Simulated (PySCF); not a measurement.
Numbering as in the mapped SMILES `[Cl:1][B:2]([Cl:3])[SiH2:4][SiH2:5][GeH3:6]` (H(Xn): hydrogen on atom n).

PySCF 2.14.0 with density-fitted response routines calculation with HF/pcSseg-2 with gauge-including orbitals and structure optimised with PBE0-D3(BJ)/def2-SVP; relativity neglected, equivalent nuclei averaged, a single conformation, gas phase.

References, each an isolated molecule treated in the same way: TMS for ¹H (σref 31.68) and ²⁹Si (σref 382.96); ³⁵Cl (σref 944.88) against HCl; ¹¹B (σref 114.51) vs BF3·OEt2; ⁷³Ge (σref 1492.80) vs GeMe4.

| atoms | nucleus | count | δ (ppm) |
| --- | --- | --- | --- |
| B2 | ¹¹B | 1 | 80.7 |
| H(Si4) | ¹H | 2 | 3.52 |
| H(Ge6) | ¹H | 3 | ? |
| H(Si5) | ¹H | 2 | 3.27 |
| Cl1/Cl3 | ³⁵Cl | 2 | 265 |
| Ge6 | ⁷³Ge | 1 | ? |
| Si5 | ²⁹Si | 1 | -102.1 |
| Si4 | ²⁹Si | 1 | -86.1 |

Problem. Fill in the missing shifts.

Solution. 
- H(Ge6): 3.45 ppm, hydrogen on a germanium bonded to Si
- Ge6: -281 ppm, germanium bonded to Si, 3 H

Relativistic effects, spin–orbit coupling among them, are left out; they matter for Ge and for the light atoms bonded to it.

Time and hardware: the HF/pcSseg-2 NMR shielding run behind this (13 atoms in its input) took 1.9 min of wall time on one thread of Arm Neoverse N1, with a peak memory of 1.7 GiB. The host was shared, so the time is rough.
